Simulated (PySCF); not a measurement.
PySCF was given this input:
```python
from pyscf import gto, scf, dft

mol = gto.Mole()
mol.atom = '''
    P     0.00000000    0.00000000    0.00000000
'''
mol.basis = '6-31g*'
mol.spin = 3
mol.verbose = 4
mol.build()

mf = dft.UKS(mol)
mf.xc = 'pbe0'
mf.kernel()
mf.analyze()
```

Problem. What total energy does PBE0/6-31G* in PySCF give?

Solution. -341.1115 Eh

Problem. What <S^2> does PBE0/6-31G* give?

Solution. 3.750

Problem. What HOMO energy does PBE0/6-31G* give?

Solution. -7.48 eV

These values belong to the state on which the SCF converged, which isn't shown to be the lowest.
